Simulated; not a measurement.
## Two structures, one formula

The two ends of one reaction step of CH$_{7}$BO$_{2}$S, closed shell (PBE0-D4/def2-TZVP).

A:

B1  (-0.182, -0.449, 0.690)
C2  (-0.632, -0.788, 2.152)
O3  (0.041, -1.486, -0.181)
O4  (-0.041, 0.860, 0.317)
H5  (-0.076, 1.911, -3.161)
S6  (0.871, 0.970, -3.021)
H7  (-0.106, -1.662, 2.542)
H8  (-0.487, 0.052, 2.833)
H9  (-1.698, -1.038, 2.159)
H10  (0.292, -1.207, -1.065)
H11  (0.217, 0.970, -0.607)
H12  (1.801, 1.867, -2.656)
(Å)

B:

B1  (-0.404, -0.198, -1.396)
C2  (0.429, 0.240, 2.006)
O3  (0.144, -1.429, -1.236)
O4  (-1.707, 0.006, -1.047)
H5  (0.814, 1.002, 1.328)
S6  (0.610, 1.158, -2.081)
H7  (0.939, -0.703, 1.811)
H8  (0.606, 0.545, 3.037)
H9  (-0.641, 0.116, 1.841)
H10  (-0.485, -2.053, -0.860)
H11  (-2.027, 0.899, -1.184)
H12  (1.720, 0.418, -2.217)
(Å)

Basis: def2-TZVPP; cores frozen in the correlated methods. B3LYP uses VWN-RPA correlation.

Q: Which structure is lower at CCSD(T), and by how much? (Judge from chemistry; the value comes from the calculation.)

A: Computed: B, by 0.552 eV (electronic energy, against the other). By their contacts, A is a complex of CH₅BO₂ ([CH3][B]([OH])[OH]) + H₂S and B is a complex of BH₃SO₂ ([OH][B]([OH])[SH]) + CH₄.

All methods give the same order:

| method | E(B) − E(A) (eV) |
| --- | --- |
| SPW92 | -0.476 |
| PBE-D4 | -0.562 |
| BLYP-D4 | -0.553 |
| r2SCAN-D4 | -0.606 |
| B97M-V | -0.597 |
| PBE0-D4 | -0.571 |
| B3LYP-D4 | -0.558 |
| r2SCAN0-D4 | -0.599 |
| BHLYP-D4 | -0.569 |
| CAM-B3LYP-D4 | -0.533 |
| wB97X-V | -0.563 |
| wB97M-V | -0.548 |
| B2PLYP | -0.556 |
| PBE-QIDH | -0.578 |
| RPA on PBE | -0.534 |
| HF | -0.593 |
| MP2 | -0.594 |
| CCSD | -0.544 |
| CCSD(T) | -0.552 |

No T1 diagnostic of these runs exceeds 0.012.

Labels in which every atom is bracketed show which atoms are joined, not bond orders.

For scale, one of the runs: CCSD(T)/def2-TZVPP, 264 basis functions, launched by `dft run in.yaml --threads 8 --pin off --events-out ev --progress --plain --max-ram 19148MiB`. Hardware: 8 CPU threads of an Arm Neoverse V1, shared host. Wall time 2.1 min; peak host memory 6.7 GiB.
